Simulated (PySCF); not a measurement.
Constitutional and geometric isomers with formula C2H2ClF. All species are isolated molecules in the gas phase. Strings in code marks are SMILES.

The four lowest singlet excitations (Tamm–Dancoff). Level of theory: B3LYP-D3(BJ)/def2-TZVP // PBE0-D4/def2-TZVP (PySCF). B3LYP has the VWN-RPA correlation part, as in Gaussian. Excitations are Tamm–Dancoff values on a coarser integration grid. The basis has no diffuse functions, so Rydberg states are missing or too high.

| state | energy (eV) | wavelength (nm) | oscillator strength |
|---|---|---|---|
| S1 | 6.68 | 186 | 0.001 |
| S2 | 7.46 | 166 | 0.421 |
| S3 | 7.67 | 162 | 0.000 |
| S4 | 7.91 | 157 | 0.010 |

Task: Name which member gives these states.
(A) `F/C=C\Cl`
(B) `F/C=C/Cl`
(C) `C=C(F)Cl`

Result: C, `C=C(F)Cl`
